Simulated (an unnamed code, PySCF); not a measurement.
This PySCF input computes a PBE/def2-TZVPD energy:

```python
from pyscf import gto, scf, dft

mol = gto.M(
    atom='''
    C    -1.82422356   -0.00727496   -0.06648002
    C    -0.54561495    0.31879722   -0.02996540
    C     0.69460172   -0.03732280    0.02657261
    O     1.85279792   -0.16939667    0.07307410
    H    -2.60217544    0.74973474   -0.11870559
    H    -2.16878719   -1.03975820   -0.04665032
    ''',
    basis='def2-tzvpd',
    charge=0,
    spin=0,
    verbose=4,
)

mf = dft.RKS(mol, xc='pbe').density_fit(auxbasis='def2-universal-jkfit')
mf.grids.level = 3
mf.conv_tol = 1e-9
mf.max_cycle = 100
mf.max_memory = 1500
mf.kernel()
if not mf.converged:
    mf = mf.newton()
    mf.kernel(mf.make_rdm1())
mf.analyze()
```

Problem. Write an input for the same energy in the unnamed code and say what it gives.

Solution. 
Unnamed-code input:
```yaml
crystal:
  periodic: [false, false, false]
  atoms:
    - {symbol: C, position_ang: [-1.82422356, -0.00727496, -0.06648002]}
    - {symbol: C, position_ang: [-0.54561495, 0.31879722, -0.02996540]}
    - {symbol: C, position_ang: [0.69460172, -0.03732280, 0.02657261]}
    - {symbol: O, position_ang: [1.85279792, -0.16939667, 0.07307410]}
    - {symbol: H, position_ang: [-2.60217544, 0.74973474, -0.11870559]}
    - {symbol: H, position_ang: [-2.16878719, -1.03975820, -0.04665032]}
basis:
  gaussian:
    orbitals: def2-TZVPD
hamiltonian:
  xc: {name: PBE}
output: {forces: true}
```
It gives -190.51515 Eh, and PySCF -190.51521 Eh, a difference of 0.06 mEh, from the treatment of integrals and grids.
